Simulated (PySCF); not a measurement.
Compound: C7H6BrN.
Z-matrix (Å and degrees, PBE0-D3(BJ)/def2-SVP geometry), rows numbered from 1:
```
C 
N   1  1.2661
C   2  1.3981  1  120.43
C   3  1.4026  2  122.82  1    42.81
C   4  1.3918  3  120.61  2   178.87
C   5  1.3935  4  119.54  3     0.45
Br  6  1.8864  5  119.70  4   179.82
C   6  1.3959  5  120.66  4    -1.02
C   8  1.3891  6  119.46  5    -0.11
H   1  1.1073  2  123.69  3     3.32
H   1  1.0987  2  119.15  3  -177.55
H   4  1.0924  3  119.70  2     0.86
H   5  1.0913  4  120.39  3  -179.18
H   8  1.0913  6  120.03  5  -179.32
H   9  1.0916  3  118.52  2     0.50
```

Level: B3LYP/def2-SVPD in PySCF, non-relativistic, on one gas-phase PBE0-D3(BJ)/def2-SVP geometry that isn't relaxed in the solvent. The solvent is an IEF-PCM continuum (Bondi radii, 1.10 Å for H, scaled by 1.2), and excitations are vertical TDDFT with non-equilibrium linear response and a frozen core. Only the electrostatic response of the medium enters. Spin–orbit coupling is left out although an atom past zinc is present.

Gas-phase singlets (H = HOMO, L = LUMO):

```tsv
state	E (eV)	λ (nm)	f	leading configuration
S1	4.062	305	0.152	H→L 82%
S2	4.681	265	0.003	H→L+1 64%
S3	5.043	246	0.114	H-2→L 72%
S4	5.232	237	0.013	H→L+2 92%
S5	5.418	229	0.069	H-1→L 53%
```

Problem. Give the list for chloroform (ε = 4.711), n² = 2.09.

Solution. 
| state | E (eV) | λ (nm) | f | leading configuration | change by rank (eV) |
| --- | --- | --- | --- | --- | --- |
| S1 | 4.111 | 302 | 0.219 | H→L 84% | +0.049 |
| S2 | 4.720 | 263 | 0.005 | H→L+1 63% | +0.039 |
| S3 | 5.101 | 243 | 0.160 | H-2→L 74% | +0.058 |
| S4 | 5.230 | 237 | 0.025 | H→L+2 91% | -0.002 |
| S5 | 5.432 | 228 | 0.113 | H-1→L 55% | +0.014 |

Problem. What are the lowest 5 singlets in dimethylsulfoxide (ε = 46.83)?

Solution. 
```csv
state,E (eV),λ (nm),f,leading configuration,change by rank (eV)
S1,4.152,299,0.227,H→L 84%,+0.090
S2,4.737,262,0.004,H→L+1 63%,+0.056
S3,5.135,241,0.158,H-2→L 72%,+0.092
S4,5.240,237,0.032,H→L+2 89%,+0.008
S5,5.455,227,0.118,H-1→L 55%,+0.037
```

Problem. The ground-state energy changes by -0.212 eV from gas to dimethylsulfoxide. By how much does the total energy of gas-phase S1 change?

Solution. E(S1) = E(S0) + excitation energy, so it changes by -0.212 + 0.090 = -0.122 eV: it is lowered less than the ground state, which is what a blue shift means. This is the vertical state, with the slow part of the continuum still set for S0.

Problem. How do the frontier levels move from gas to dimethylsulfoxide?

Solution. 
```json
{"orbital": "LUMO+2", "gas (eV)": "-0.33", "solvent (eV)": "-0.32", "change (eV)": "+0.01", "Löwdin shares, gas": "Br7 58 %, C6 22 %", "Löwdin shares, solvent": "Br7 61 %, C6 23 %"}
{"orbital": "LUMO+1", "gas (eV)": "-0.93", "solvent (eV)": "-0.84", "change (eV)": "+0.09", "Löwdin shares, gas": "C9 19 %, C5 19 %, C4 18 %, C8 18 %", "Löwdin shares, solvent": "C9 19 %, C5 19 %, C4 18 %, C8 18 %"}
{"orbital": "LUMO", "gas (eV)": "-1.73", "solvent (eV)": "-1.59", "change (eV)": "+0.14", "Löwdin shares, gas": "C1 28 %, N2 22 %, C6 9 %, C3 8 %", "Löwdin shares, solvent": "C1 28 %, N2 21 %, C6 10 %, C3 9 %"}
{"orbital": "HOMO", "gas (eV)": "-6.52", "solvent (eV)": "-6.52", "change (eV)": "0.00", "Löwdin shares, gas": "Br7 21 %, N2 16 %, C6 15 %, C3 13 %", "Löwdin shares, solvent": "Br7 18 %, N2 17 %, C6 15 %, C3 14 %"}
{"orbital": "HOMO-1", "gas (eV)": "-7.57", "solvent (eV)": "-7.49", "change (eV)": "+0.08", "Löwdin shares, gas": "C8 23 %, C9 20 %, C4 18 %, C5 16 %", "Löwdin shares, solvent": "C8 22 %, C9 20 %, C4 19 %, C5 17 %"}
{"orbital": "HOMO-2", "gas (eV)": "-7.84", "solvent (eV)": "-7.83", "change (eV)": "+0.01", "Löwdin shares, gas": "N2 39 %, Br7 17 %, C1 11 %, C3 7 %", "Löwdin shares, solvent": "N2 40 %, Br7 14 %, C1 12 %, C3 8 %"}
{"orbital": "HOMO-3", "gas (eV)": "-8.09", "solvent (eV)": "-8.20", "change (eV)": "-0.11", "Löwdin shares, gas": "Br7 83 %, C6 9 %", "Löwdin shares, solvent": "Br7 83 %, C6 9 %"}
```

The HOMO–LUMO gap goes from 4.79 to 4.92 eV.

Timing: 3 timed runs behind this (TDDFT B3LYP/def2-SVPD; inputs of 15 atoms) took 36 to 46 s of wall time each, on one thread of Intel Xeon 6975P-C. The hosts were shared, so the times are rough.
